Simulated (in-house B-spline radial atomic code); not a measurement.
Configurations of Po⁵⁺, with energies counted from [Xe] 4f14 5d10 6s1. Method: Dirac-Hartree-Fock, average of configuration, Fermi nucleus of rms radius 5.5628 fm. Calculated with a B-spline radial code for spherical atoms. Energies include first-order Breit, QED and recoil terms.

Occupations are held fixed; configurations that lie above the ionisation limit could autoionise.

```csv
configuration,E - E(ref) (eV),highest orbital,its <r> (bohr)
[Xe] 4f14 5d10 (10p3/2)1,59.447,10p3/2,12.63
[Xe] 4f14 (5d3/2)4 (5d5/2)5 6s1 (7g9/2)1,83.436,7g9/2,10.38
[Xe] (4f5/2)5 (4f7/2)8 5d10 6s1 (7f7/2)1,233.22,7f7/2,6.93
[Xe] (4f5/2)5 (4f7/2)8 5d10 6s1 (8g7/2)1,240.92,8g7/2,14.1
[Xe] (4f5/2)5 (4f7/2)8 5d10 6s1 (9g9/2)1,242.55,9g9/2,18.3
[Kr] (4d3/2)4 (4d5/2)5 4f14 5s2 5p6 5d10 6s1 (7f5/2)1,523.7,7f5/2,6.907
```

Order these further configurations by energy, lowest first.
A. [Xe] (4f5/2)6 (4f7/2)7 5d10 6s1 (6g9/2)1
B. [Kr] (4d3/2)3 (4d5/2)6 4f14 5s2 5p6 5d10 6s1 (10p1/2)1
C. [Xe] 4f14 5d10 (7d5/2)1
D. [Xe] 4f14 (5d3/2)3 (5d5/2)6 6s1 (6f7/2)1
E. [Xe] 4f14 5d10 (10d5/2)1

C (46.666 eV), E (60.826 eV), D (74.392 eV), A (229.14 eV), B (554.87 eV).

How far above the reference does [Xe] 4f14 5d10 10s1 lie?

58.366 eV; its least bound orbital is 10s1/2 with <r> = 11.49 bohr.

How far above the reference does [Xe] (4f5/2)5 (4f7/2)8 5d10 6s1 (7d3/2)1 lie?

225.6 eV; its least bound orbital is 7d3/2 with <r> = 4.93 bohr.

Timing: 14 timed runs behind this needed 1.5 to 2 s of wall time each (median 1.8 s), on one thread (processor not recorded).
